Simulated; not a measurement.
The platinum ion Pt3+, 75 electrons, occupied as [Xe] 4f14 5d6 6p1 (not the ground configuration). Calculated with a radial shooting solver on a logarithmic mesh with Libxc functionals: scalar-relativistic Kohn-Sham, LDA (Slater exchange, Perdew-Wang correlation), spin-unpolarised, spherical densities, finite nucleus; Fermi nuclear charge, rms radius 5.427 fm.

Unscreened Slater integrals over Kohn-Sham orbitals (hartree).

| integral | value |
|---|---|
| F0(6p,6p) | 0.32732 |
| F2(6p,6p) | 0.18038 |
| F0(6p,5d) | 0.39375 |
| F2(6p,5d) | 0.13991 |
| G1(6p,5d) | 0.060863 |
| G3(6p,5d) | 0.051766 |
| F0(6p,5p) | 0.40912 |
| F2(6p,5p) | 0.10689 |
| G0(6p,5p) | 0.020060 |
| G2(6p,5p) | 0.027419 |
| F0(6p,4f) | 0.43293 |
| F2(6p,4f) | 0.051826 |
| G2(6p,4f) | 0.012723 |
| G4(6p,4f) | 0.011856 |
| F0(5d,5d) | 0.62215 |
| F2(5d,5d) | 0.32648 |
| F4(5d,5d) | 0.21760 |
| F0(5d,5p) | 0.70148 |
| F2(5d,5p) | 0.35121 |
| G1(5d,5p) | 0.42386 |
| G3(5d,5p) | 0.26329 |
| F0(5d,4f) | 0.79971 |
| F2(5d,4f) | 0.19195 |
| F4(5d,4f) | 0.090300 |
| G1(5d,4f) | 0.063597 |
| G3(5d,4f) | 0.060076 |
| G5(5d,4f) | 0.048119 |
| F0(5p,5p) | 0.82908 |
| F2(5p,5p) | 0.44753 |
| F0(5p,4f) | 1.0194 |
| F2(5p,4f) | 0.31972 |
| G2(5p,4f) | 0.12369 |
| G4(5p,4f) | 0.10437 |
| F0(4f,4f) | 1.7772 |
| F2(4f,4f) | 0.87911 |
| F4(4f,4f) | 0.55897 |
| F6(4f,4f) | 0.40432 |

Derived for the open shells (J is the average intra-shell exchange parameter used in DFT+U). 5d: Racah B = F2/49 - 5 F4/441 = 0.004196 hartree, C = 35 F4/441 = 0.01727 hartree, C/B = 4.12, F4/F2 = 0.666, J = (F2 + F4)/14 = 0.03886 hartree. 6p: J = F2/5 = 0.03608 hartree.

The run behind this needed 0.11 s on one thread (processor not recorded).
